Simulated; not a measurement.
Consider the ligand exchange at the Si–Cl bond: `CO[SiH](Cl)Cl` + NH₃ → `CO[SiH](N)Cl` + HCl.

Program: an electronic-structure code. Geometries: PBE0-D4/def2-TZVP. ΔE: electronic, gas phase. CCSD(T)/CBS is the MP2 limit (def2-TZVPP, def2-QZVPP) plus CCSD(T) − MP2 in def2-TZVPP, frozen cores. This one scheme is used for every species. Each species was taken in one conformer, which may not be the lowest.

```
        species  CCSD(T)/def2-SVP energy (Eh)
`CO[SiH](Cl)Cl`                   -1323.41486
            NH₃                     -56.35487
 `CO[SiH](N)Cl`                    -919.65321
            HCl                    -460.10218
```

(1) Work out ΔE.

Largest T1 diagnostic among the species: 0.010.

Results:

(1) ΔE = (-919.65321) + (-460.10218) − (-1323.41486) − (-56.35487) = 0.01434 Eh = +0.39 eV. CCSD(T)/CBS gives +0.42 eV.

Leaving LDA and LC-ωPBE aside and taking each functional with its dispersion term where it has one, the values, not all of them listed here, spread over 0.09 eV, from CAM-B3LYP-D4 to revPBE-D4. LDA lies −0.09 eV from PBE without D4. From BLYP to BHLYP (50 % exact exchange), in def2-TZVPP and without D4, ΔE moves by −0.04 eV.

Wall times of runs on species here (2 to 11 atoms): LC-wPBE/def2-TZVPP single point, 0.75 s on 2 threads; PBE0-D4/def2-TZVP vibrational analysis (4 runs), 1.5 s to 2.7 min each on 2 to 4 threads. They ran on AMD EPYC 7R13 or Arm Neoverse V1 (where recorded). Some hosts were shared with other jobs. The program was a development build.
